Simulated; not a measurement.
RuSe, multiplicity 7 (lowest of 2S+1 = 1, 3, 5, 7 at CCSD(T)/def2-TZVPP on PBE0 minima; our sources give no spin for the ground state, which may be another), most abundant isotopes (101.9043 and 79.9165 u). Constants from fifth-degree fits in 1/R to seven points on the lowest solution found; no spin–orbit coupling, no relativity up to Kr; ω_e x_e and α_e move by some per cent with the fit.

Correlated levels freeze the inner cores; with def2 sets outer-core shells near the valence are correlated too.

Programs: an electronic-structure code.  In def2 rows elements past Kr take small-core potentials, without spin–orbit coupling.

```tsv
level	r_e (Å)	ω_e (cm⁻¹)	ω_e x_e (cm⁻¹)	α_e (cm⁻¹)
PBE/def2-TZVPP	2.3430	278.1	0.938	0.000276
CCSD(T)/def2-TZVPP	2.3172	296.2	1.13	0.000287
```

Task: Derive the rotational constants, the centrifugal constant, the fundamental, the zero-point energy and the force constant.

Result: 
μ = 44.79046 u.
- PBE/def2-TZVPP: B_e = 16.8576/(μ r_e²) = 0.068561 cm⁻¹; B₀ = B_e − α_e/2 = 0.068423 cm⁻¹; D = 4B_e³/ω_e² = 1.67e-08 cm⁻¹; fundamental ω_e − 2ω_e x_e = 276 cm⁻¹; zero-point energy ω_e/2 − ω_e x_e/4 = 139 cm⁻¹; k = μ(2πcω_e)² = 204 N/m
- CCSD(T)/def2-TZVPP: B_e = 16.8576/(μ r_e²) = 0.070096 cm⁻¹; B₀ = B_e − α_e/2 = 0.069953 cm⁻¹; D = 4B_e³/ω_e² = 1.57e-08 cm⁻¹; fundamental ω_e − 2ω_e x_e = 294 cm⁻¹; zero-point energy ω_e/2 − ω_e x_e/4 = 148 cm⁻¹; k = μ(2πcω_e)² = 231 N/m
